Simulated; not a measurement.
Cm4+, 92 electrons, occupied as [Rn] 5f6.

Calculated with a radial shooting solver on a logarithmic mesh with Libxc functionals: scalar-relativistic Kohn-Sham, PBE, spin-polarised, spherical densities, finite nucleus; open shells are filled with parallel spins first (spin-orbit coupling, left out, can overturn this in heavy ions); Fermi nuclear charge, rms radius 5.8153 fm.

Energy parts (hartree):
part                       energy
total                 -31196.6153
kinetic                37330.3117
electron-nucleus      -79409.4716
Hartree                11391.1192
exchange-correlation    -508.5746

Orbitals (lengths in bohr, moments of r in powers of bohr; r(max) is where P^2 peaks):
orbital	occ.	eigenvalue (hartree)	<r>	r(max)
1s up	1	-4731.222	0.01280	0.007511
1s down	1	-4731.222	0.01280	0.007511
2s up	1	-900.7509	0.05371	0.04519
2s down	1	-900.7502	0.05371	0.04519
2p up	3	-737.4440	0.05065	0.03909
2p down	3	-737.4433	0.05065	0.03909
3s up	1	-231.8017	0.1387	0.1283
3s down	1	-231.7733	0.1387	0.1282
3p up	3	-186.9080	0.1439	0.1321
3p down	3	-186.8781	0.1439	0.1321
3d up	5	-150.3673	0.1312	0.1082
3d down	5	-150.3439	0.1312	0.1082
4s up	1	-61.74884	0.2989	0.2849
4s down	1	-61.73085	0.2989	0.2849
4p up	3	-47.09990	0.3237	0.3065
4p down	3	-47.08508	0.3237	0.3065
4d up	5	-33.20416	0.3351	0.3091
4d down	5	-33.18763	0.3350	0.3092
4f up	7	-18.80640	0.3275	0.2662
4f down	7	-18.77951	0.3274	0.2663
5s up	1	-15.26669	0.6139	0.5857
5s down	1	-15.17707	0.6123	0.5848
5p up	3	-10.64714	0.6926	0.6528
5p down	3	-10.53044	0.6905	0.6513
5d up	5	-6.00093	0.8029	0.7315
5d down	5	-5.86105	0.8007	0.7290
5f up	6	-1.75239	1.138	0.9075
5f down	0	-1.61220	1.160	0.9056
6s up	1	-3.53352	1.317	1.222
6s down	1	-3.40543	1.330	1.227
6p up	3	-2.36308	1.593	1.450
6p down	3	-2.26916	1.618	1.464

The highest occupied level is 5f up at -47.685 eV. For comparison, the ionisation energy in NIST's Atomic Spectra Database is 51 eV (theoretical). In exact Kohn-Sham theory the highest level is minus the ionisation energy, but local and semilocal functionals leave it too shallow, through self-interaction and a potential that decays too fast; potentials with the right tail come closer.

Run time: the run behind this needed 0.26 s (wall time) on one thread (processor not recorded).
